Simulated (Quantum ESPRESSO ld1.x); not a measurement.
Values are calculated unless marked as measured or tabulated.
Fm LXXV, 26 electrons, occupied as [Ar] 3d8.

Level of theory: Dirac Kohn-Sham, PBEsol, spin-unpolarised, spherical densities, point nucleus; open shells are shared between the two j in proportion to 2j + 1 (ld1.x of Quantum ESPRESSO 7.5).

Energy parts (hartree):
total: -29204.12
kinetic: 39192.95
electron-nucleus: -71763.06
Hartree: 3705.03
exchange-correlation: -339.04

Orbitals (lengths in bohr, moments of r in powers of bohr):
[
 {"orbital": "1s1/2", "occ.": "2", "eigenvalue (hartree)": "-5442.83", "<r^2>": "0.0002039", "<r>": "0.01196", "small-component weight": "1.56e-01"},
 {"orbital": "2s1/2", "occ.": "2", "eigenvalue (hartree)": "-1210.40", "<r^2>": "0.002943", "<r>": "0.04920", "small-component weight": "3.76e-02"},
 {"orbital": "2p1/2", "occ.": "2", "eigenvalue (hartree)": "-1177.72", "<r^2>": "0.001987", "<r>": "0.03934", "small-component weight": "3.77e-02"},
 {"orbital": "2p3/2", "occ.": "4", "eigenvalue (hartree)": "-960.878", "<r^2>": "0.003124", "<r>": "0.05063", "small-component weight": "3.07e-02"},
 {"orbital": "3s1/2", "occ.": "2", "eigenvalue (hartree)": "-447.015", "<r^2>": "0.01825", "<r>": "0.1258", "small-component weight": "1.38e-02"},
 {"orbital": "3p1/2", "occ.": "2", "eigenvalue (hartree)": "-433.233", "<r^2>": "0.01616", "<r>": "0.1173", "small-component weight": "1.37e-02"},
 {"orbital": "3p3/2", "occ.": "4", "eigenvalue (hartree)": "-378.720", "<r^2>": "0.02137", "<r>": "0.1356", "small-component weight": "1.17e-02"},
 {"orbital": "3d3/2", "occ.": "3.2", "eigenvalue (hartree)": "-359.474", "<r^2>": "0.01562", "<r>": "0.1158", "small-component weight": "1.15e-02"},
 {"orbital": "3d5/2", "occ.": "4.8", "eigenvalue (hartree)": "-348.676", "<r^2>": "0.01695", "<r>": "0.1211", "small-component weight": "1.11e-02"}
]

The highest occupied level is 3d5/2 at -9488.0 eV. Summed over all electrons, <r^2> = 0.3084 bohr^2, which gives a Langevin (diamagnetic) susceptibility term of -0.244 x 10^-6 cm^3/mol.

Run time: the run behind this needed 0.61 s (wall time) on one thread (processor not recorded).
